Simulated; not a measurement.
Consider the ligand exchange at a Zn–C bond: `[CH3][Zn][CH]1B[SiH2]1` + `[SiH3]S` → `[CH3][Zn][S][SiH3]` + `B1C[SiH2]1`.

Isolated molecules relaxed with PBE0-D4/def2-TZVP; ΔE leaves out vibrations. CCSD(T)/CBS adds triple-zeta CCSD(T) − MP2 to the extrapolated MP2 energy (def2 sets, frozen cores). Functionals use def2-TZVPP. Scalar relativity is left out up to krypton. Each species was taken in one conformer, which may not be the lowest.

| level | ΔE (eV) |
| --- | --- |
| ωB97X-V | -0.52 |
| RPA@PBE/def2-TZVPP | -0.45 |
| SCS-MP2/def2-TZVPP | -0.49 |
| SCS-MP2/def2-QZVPP | -0.52 |

Problem. What does CCSD(T)/CBS give? (Best estimate.)

Solution. The calculation gave: -0.52 eV. The listed levels differ from it by 0.00, 0.07, 0.03, 0.00 eV.

Largest T1 diagnostic among the species: 0.014.

In def2-TZVPP, CCSD(T) changes the Hartree–Fock value by +0.24 eV (the triples alone add +0.03 eV) and MP2 changes it by +0.25 eV. At CCSD(T), def2-SVP lies +0.08 eV from the extrapolated value and def2-TZVPP +0.05 eV.

CCSD(T)/CBS has its own doubt, a few kJ/mol, so smaller differences from it don't rank the levels.

Wall times of runs on species here (6 to 12 atoms): CCSD(T)/def2-SVP single point (2 runs), 0.45 to 0.9 s each on 2 threads; PBE0-D4/def2-TZVP vibrational analysis (4 runs), 28 s to 2.9 min each on 2 to 4 threads. They ran on Arm Neoverse V2 or Intel Xeon Platinum 8488C (where recorded). Some hosts were shared, so the times are rough. The program was a development build.
